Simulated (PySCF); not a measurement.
Level of theory: M06-2X/def2-TZVP // PBE0-D3(BJ)/def2-SVP run with PySCF. All species are isolated molecules in the gas phase. One relaxed conformer stands for a flexible species; it need not be the lowest. Delta-SCF ions had no search for a lower state. 

Reference species: [Al(CH3)3(NH3)] (neutral, multiplicity 1).

- HOMO–LUMO gap: 8.39 eV
- vertical ionisation energy (Delta-SCF): 8.96 eV
- HOMO: -7.96 eV

Changed species: [Al(CH3)3(O(CH3)2)] (adduct with O(CH3)2; the reference has adduct with NH3).

Problem. Give the shifts of the HOMO–LUMO gap, vertical ionisation energy (Delta-SCF) and HOMO.

Solution. the HOMO–LUMO gap rises by 0.73 eV, to 9.12 eV; the vertical ionisation energy (Delta-SCF) falls by 0.05 eV, to 8.91 eV; the HOMO hardly moves.
